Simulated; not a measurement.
Task: All-electron calculation, scalar-relativistic Kohn-Sham, exchange-only LDA, spin-polarised, spherical densities, finite nucleus; open shells are filled with parallel spins first (spin-orbit coupling, left out, can overturn this in heavy ions); Fermi nuclear charge, rms radius of each element as measured or else 0.836 A^(1/3) + 0.57 fm. Program: a radial shooting solver on a logarithmic mesh with Libxc functionals. Response by self-consistent Sternheimer equations with the Hartree and adiabatic exchange-only LDA kernel, the relativistic mass of each level held fixed and spin-orbit coupling left out. For heavy and open-shell atoms this level of theory can miss by tens of per cent. Rank Co2+, Fm, Rn, Cu3+, Bh (NIST ground configurations) by static dipole polarisability, largest first.

Result: Fm 121.5, Bh 56.91, Rn 38.18, Co2+ 4.021, Cu3+ 1.744 bohr^3.

Time and hardware: 5 timed runs behind this needed 0.62 to 2.3 s of wall time each (median 1.8 s), on one thread (processor not recorded).
